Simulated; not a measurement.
Molecule: methanedithione, CS2 (charge 0, singlet). SMILES: C([S-])#[S+]
Coordinates optimised at B3LYP-D3(BJ)/def2-TZVP:
```
C
S 1 1.5527
S 1 1.5527 2 180.00
```

Computed values are from the program. Cores are frozen in the correlated levels unless marked. UHF or UKS for open shells. Spin-orbit coupling is left out. No relativistic terms. Basis-set limits of correlation are two-point, X^-3; Hartree-Fock from the larger set. [CCSD(T)-MP2]/basis is that difference in the basis named.

```json
{
  "atomisation energy De": "278.2 kcal/mol at CCSD(T)/CBS(cc-pV(T+d)Z,cc-pV(Q+d)Z)",
  "enthalpy of formation, 298 K (by atomisation, measured atoms)": "27.6 kcal/mol at CCSD(T)/CBS(cc-pV(T+d)Z,cc-pV(Q+d)Z)",
  "vertical electron affinity (to the doublet; negative means unbound)": "-0.01 eV at RI-MP2/CBS(aug-cc-pV(T+d)Z,aug-cc-pV(Q+d)Z)+[CCSD(T)-MP2]/aug-cc-pV(T+d)Z",
  "total_energy": "-833.5833 Eh at CCSD(T)/CBS(cc-pV(T+d)Z,cc-pV(Q+d)Z)",
  "dipole_moment": "0.00 D at CCSD(T)/aug-cc-pV(D+d)Z",
  "zero_point_energy": "4.4 kcal/mol at B3LYP-D3(BJ)/def2-TZVP, harmonic",
  "highest_harmonic_wavenumber": "1562 cm⁻¹ at B3LYP-D3(BJ)/def2-TZVP",
  "entropy, 298 K, 1 atm": "56.7 cal/(mol K), RRHO at B3LYP-D3(BJ)/def2-TZVP",
  "T1 diagnostic": "0.020 at CCSD/cc-pV(Q+d)Z",
  "measured enthalpy of formation, 298 K": "27.9 kcal/mol (CRC Handbook, as tabulated in the package chemicals)",
  "measured_dipole_moment": "0.00 D (NIST CCCBDB, as tabulated in the package chemicals)"
}
```

 The program attaches cautions to coupled-cluster runs of this state: large difference.
